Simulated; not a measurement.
Total energies of C2H7FSi2 (`FC=C([SiH3])[SiH3]`).

Z-matrix (Å, degrees):
```
Si
C 1 1.860
H 1 1.486 2 110.4
H 1 1.488 2 109.3 3 -120.4
H 1 1.487 2 110.4 3 119.2
C 2 1.326 1 116.5 3 119.9
Si 2 1.866 1 120.4 3 -60.1
F 6 1.338 2 123.5 1 180.0
H 6 1.088 2 126.3 1 -0.0
H 7 1.487 2 108.6 1 56.5
H 7 1.482 2 112.3 1 177.9
H 7 1.487 2 108.8 1 -60.6
```

Total charge 0; spin multiplicity 1. All single points use the PBE0-D4/def2-TZVP geometry. Basis def2-TZVPP.

RPA on PBE orbitals: Hartree–Fock energy of these orbitals -757.11319 Eh, correlation -1.40692 Eh (frozen core).

```tsv
functional	energy without D4 (Eh)	D4 term (kJ/mol)
LDA (SPW92)	-755.58664	–
PBE	-758.79927	-27.4
revPBE	-759.12905	-79.5
BLYP	-759.25248	-59.6
r2SCAN	-759.16641	-6.8
B97M-V	-759.12966	–
PBE0	-758.86898	-23.3
B3LYP	-759.36178	-44.3
r2SCANh	-759.15412	-7.3
r2SCAN0	-759.13705	-8.0
HSE06 (plane-wave form)	-758.84673	-21.8
BHLYP	-759.22578	-34.9
CAM-B3LYP	-759.25444	-23.8
LC-ωPBE	-759.01910	–
ωB97X-V	-759.16467	–
ωB97M-V	-759.19594	–
B2PLYP	-758.94073	–
PBE-QIDH	-758.67508	–
```

B3LYP takes the VWN-RPA correlation (the form of Gaussian; ORCA's B3LYP/G). HSE06 is the plane-wave form, built on full-range PBE exchange. The double hybrids freeze the cores in their second-order part.

LC-ωPBE has ω = 0.4 bohr⁻¹.

Wall times of runs on this molecule (12 atoms): LC-wPBE/def2-TZVPP single point, 3.1 s; PBE0-D4/def2-TZVPP single point, 3.6 s; wB97X-V/def2-TZVPP single point, 9 s; wB97M-V/def2-TZVPP single point, 14 s; PBE0-D4/def2-TZVP relaxation, 25 s; PBE0-D4/def2-TZVP vibrational analysis, 3 min. They ran on 4 threads of Arm Neoverse V1. The hosts were shared with other jobs. The program was a development build.
